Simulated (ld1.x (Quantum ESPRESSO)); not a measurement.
## Building the TM potential for Ra (PBE, scalar-relativistic).

```json
{
 "Element": "radium",
 "Generator": "ld1.x (Quantum ESPRESSO) 7.5",
 "Type": "norm-conserving Troullier–Martins (Kleinman–Bylander form)",
 "Functional": "PBE",
 "Relativity": "scalar-relativistic",
 "Frozen core": "[Xe] 4f14 5d10",
 "Valence charge": "10",
 "Reference configuration": "6s2 6p6 6d0 7s2 7p0",
 "Partial waves": "6s (bound): rc 2.45 bohr; 6d (bound, empty): rc 4.20 bohr; 6p (bound): rc 3.15 bohr",
 "Local potential": "the p channel",
 "Core correction": "none"
}
```

Occupied shells without a wave of their own: 7s. They enter only through the test configuration that unscreens the potential.

Poles of the logarithmic derivatives, all-electron (AE) and pseudo (PS). s: poles at -2.6, 0.4, 3.5 (AE) and -2.5, -0.1, 1.6, 5.0 (PS) Ry. p: poles at -1.2, 1.2, 4.6 (AE) and -1.2, 1.0, 3.8 (PS) Ry. d: poles at 0.2, 2.5 (AE) and 0.2, 2.3 (PS) Ry. Test radius 4.56 bohr.

* Ghost test: no extra level below or beside the all-electron valence levels (s, d, p, f tested) (spherical-Bessel basis up to 400 Ry, 20 bohr box)
* Configuration tests: 3 of 7 tests not solved or not reliable; not counted: 6s1 6p6 6d0 7s2 7p0 (solver errors, printed error -21.1 eV); 6s2 6p6 6d0 7s0 7p1 (solver errors, printed error -8.3 eV); 6s2 6p5 6d0 7s2 7p0 (solver errors, printed error -20.4 eV)

The calculation behind this took 3.8 s (wall time) on one thread (processor not recorded).
